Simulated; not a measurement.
Results of a calculation; reference values are marked as such.
Isoelectronic series with 8 electrons, all held in the configuration [He] 2s2 2p4, which need not be the ground one along the series. Code: a radial shooting solver on a logarithmic mesh with Libxc functionals. Model: scalar-relativistic Kohn-Sham, LDA (Slater exchange, Perdew-Wang correlation), spin-polarised, spherical densities, point nucleus; open shells are filled with parallel spins first (spin-orbit coupling, left out, can overturn this in heavy ions). Total energies (hartree) and mean radii <r> (bohr):

ion,E (hartree),2p down,2p up,2s down
Ca12+,-595.78835,0.3061,0.3036,0.3475
Mn17+,-964.96616,0.2333,0.2320,0.2679
Zn22+,-1425.47707,0.1884,0.1875,0.2175
Br27+,-1979.16617,0.1578,0.1572,0.1826
Zr32+,-2628.31012,0.1355,0.1351,0.1570
Rh37+,-3375.66519,0.1186,0.1183,0.1372
Sn42+,-4224.53033,0.1053,0.1051,0.1216
Cs47+,-5178.8291,0.09456,0.09435,0.1088
Nd52+,-6243.2159,0.08567,0.08550,0.09815
Tb57+,-7423.2155,0.07819,0.07805,0.08909
Yb62+,-8725.4074,0.07180,0.07168,0.08127
Re67+,-10157.6736,0.06627,0.06617,0.07443
Hg72+,-11729.5387,0.06144,0.06135,0.06837
At77+,-13452.6461,0.05717,0.05709,0.06293
Th82+,-15341.4434,0.05337,0.05330,0.05801
Am87+,-17414.2037,0.04995,0.04989,0.05349
Fm92+,-19694.6069,0.04687,0.04681,0.04932
Db97+,-22214.3145,0.04407,0.04402,0.04541
Ds102+,-25017.4321,0.04151,0.04146,0.04170
Mc107+,-28168.9040,0.03915,0.03912,0.03814

Timing: 20 timed runs behind this took 0.06 to 0.08 s of wall time each (median 0.07 s), on one thread (processor not recorded).
